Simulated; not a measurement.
Te11+, configuration [Ar] 3d10 4s2 4p(1/2: 1, 3/2: 4) 4d(3/2: 4, 5/2: 2) (not the ground configuration). All-electron calculation, Dirac Kohn-Sham, BLYP, spin-unpolarised, spherical densities, finite nucleus; Fermi nuclear charge, rms radius 4.7423 fm. Program: a radial shooting solver on a logarithmic mesh with Libxc functionals.

Normalised radial functions P(r) = r R(r) (large component), r in bohr:

r	3d5/2	4s1/2
0.003006	0.0001	0.1588
0.003883	0.0003	0.1913
0.004976	0.0005	0.2256
0.006428	0.0011	0.2618
0.008237	0.0022	0.2939
0.01064	0.0046	0.3180
0.01374	0.0093	0.3235
0.01761	0.0182	0.2996
0.02275	0.0357	0.2315
0.02916	0.0674	0.1134
0.03766	0.1260	-0.0622
0.04865	0.2271	-0.2703
0.06234	0.3847	-0.4510
0.08053	0.6270	-0.5300
0.1032	0.9419	-0.4152
0.1333	1.3189	-0.0654
0.1722	1.6670	0.4169
0.2207	1.8600	0.7623
0.285	1.8004	0.6953
0.3653	1.4735	0.1232
0.4718	0.9709	-0.7224
0.6046	0.5065	-1.3021
0.781	0.1890	-1.3139
1.009	0.0473	-0.8614
1.293	0.0077	-0.3811
1.67	0.0006	-0.1020
2.14	0.0000	-0.0163
2.765	0.0000	-0.0012

3d5/2: eigenvalue -771.64 eV, 0 radial nodes, <r> = 0.297 bohr, 90 % of the charge inside 0.466 bohr. 4s1/2: eigenvalue -363.58 eV, 3 radial nodes at r = 0.0347, 0.138, 0.380 bohr, <r> = 0.735 bohr, 90 % of the charge inside 1.05 bohr.

Time and hardware: the calculation behind this took 0.09 s (wall time) on one thread (processor not recorded).
